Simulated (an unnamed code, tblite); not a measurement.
Two members of one family (Series Co(CO)4X), computed with the unnamed code in the gas phase. The two geometries come from different levels. Binding counts from free atoms in the multiplicity of their measured ground term, without zero-point energy. Singlets are spin-restricted. Names give formal oxidation states. A dash marks a value that wasn't run or was left out as unsound. The structures are stationary points that may keep the symmetry of their start. Remarks come from the PBE and PBE0 runs and from stability tests at other levels; not every state was tested. HOMO above LUMO (over both spins in singlets and doublets, within one spin in higher multiplets; at PBE or PBE0), or a gap under 0.15 eV within one spin, warns that the state may not be the lowest or that an electron is smeared out.

First: CoBr(CO)4 (singlet, charge 0, PBE0-D4/def2-SVP geometry).

Cartesian coordinates in Å:
```
Co -0.0809 0.0227 0.0374
Br -2.1913 0.5881 1.0357
C 1.4653 -0.3897 -0.6953
O 2.4639 -0.6557 -1.1692
C 0.5572 0.0346 1.7401
O 0.9091 0.0522 2.8194
C -0.2577 1.5934 -0.8596
O -0.4108 2.5816 -1.3976
C -0.9387 -1.4587 -0.5758
O -1.5162 -2.3684 -0.9351
```

| level | HOMO (eV) | LUMO (eV) | gap (eV) | vertical IE (eV) | binding per atom (eV) |
| --- | --- | --- | --- | --- | --- |
| PBE-D4/def2-SVP | -5.96 | -3.78 | 2.18 | – | 5.84 |
| PBE-D4/def2-TZVP | -6.22 | -4.03 | 2.19 | 8.91 | 5.69 |
| B3LYP-D4/6-31G | -7.15 | -2.90 | 4.25 | – | 4.76 |
| PBE0-D4/def2-TZVP | -7.43 | -2.60 | 4.84 | 8.89 | 5.22 |
| PBE0-D4/def2-TZVPD | -7.46 | -2.64 | 4.82 | – | 5.21 |

Metal–donor distances: 1 × Br 2.40 Å, 4 × C 1.76 to 1.82 Å. The relaxed triplet lies at 0.28 eV (PBE0-D4/def2-TZVP) to 1.21 eV (PBE-D4/def2-TZVP) from the singlet. Remarks: gap within one spin near zero at PBE or PBE0 (+1 doublet).

Second: CoCl(CO)4 (singlet, charge 0, r2SCAN-D4/def2-SVP geometry).

```
atom    x (Å)    y (Å)    z (Å)
 Co1  -0.0137   0.0062  -0.0818
 Cl2  -0.4132   0.1562  -2.3207
  C3   0.2932  -0.1094   1.6374
  O4   0.4950  -0.1845   2.7621
  C5  -1.7424   0.5200   0.0899
  O6  -2.8375   0.8453   0.1290
  C7   1.2542   1.2613  -0.3953
  O8   2.0349   2.0525  -0.6599
  C9   0.3558  -1.7318  -0.4356
 O10   0.5737  -2.8158  -0.7252
```

Task: Estimate the same table for the second.

Result: 
```json
{"level": "PBE-D4/def2-SVP", "HOMO (eV)": "-6.12", "LUMO (eV)": "-3.82", "gap (eV)": "2.30", "vertical IE (eV)": "–", "binding per atom (eV)": "5.88"}
{"level": "PBE-D4/def2-TZVP", "HOMO (eV)": "-6.41", "LUMO (eV)": "-4.10", "gap (eV)": "2.31", "vertical IE (eV)": "9.16", "binding per atom (eV)": "5.72"}
{"level": "B3LYP-D4/6-31G", "HOMO (eV)": "-7.42", "LUMO (eV)": "-2.96", "gap (eV)": "4.46", "vertical IE (eV)": "–", "binding per atom (eV)": "4.79"}
{"level": "PBE0-D4/def2-TZVP", "HOMO (eV)": "-7.72", "LUMO (eV)": "-2.61", "gap (eV)": "5.11", "vertical IE (eV)": "9.09", "binding per atom (eV)": "5.24"}
{"level": "PBE0-D4/def2-TZVPD", "HOMO (eV)": "-7.76", "LUMO (eV)": "-2.66", "gap (eV)": "5.10", "vertical IE (eV)": "–", "binding per atom (eV)": "5.24"}
```

Metal–donor distances: 1 × Cl 2.28 Å, 4 × C 1.75 to 1.81 Å. The relaxed triplet lies at -0.10 eV (r2SCAN0-D4/def2-TZVP) to 1.10 eV (PBE-D4/def2-TZVP) from the singlet, so the order hangs on the level. Remarks: gap within one spin near zero at PBE or PBE0 (+1 doublet).

Timing on Arm Neoverse V1 or Arm Neoverse V2, for example: B3LYP-D4/6-31G single point in the unnamed code (2 runs), 2.7 to 3.3 s each on 4 threads; PBE-D4/def2-TZVP single point in the unnamed code (6 runs), 4.6 to 34 s each on 4 threads; PBE0-D4/def2-TZVPD single point in the unnamed code (2 runs), 18 to 22 s each on 4 threads; r2SCAN-D4/def2-TZVP single point in the unnamed code (6 runs), 12 to 81 s each on 4 threads; r2SCAN0-D4/def2-TZVP single point in the unnamed code (2 runs), 16 to 32 s each on 4 threads; PBE0-D4/def2-SVP relaxation in the unnamed code, 28 s on 4 threads. Each time covers all that its run computed. The hosts were shared, and the unnamed code was a development build.
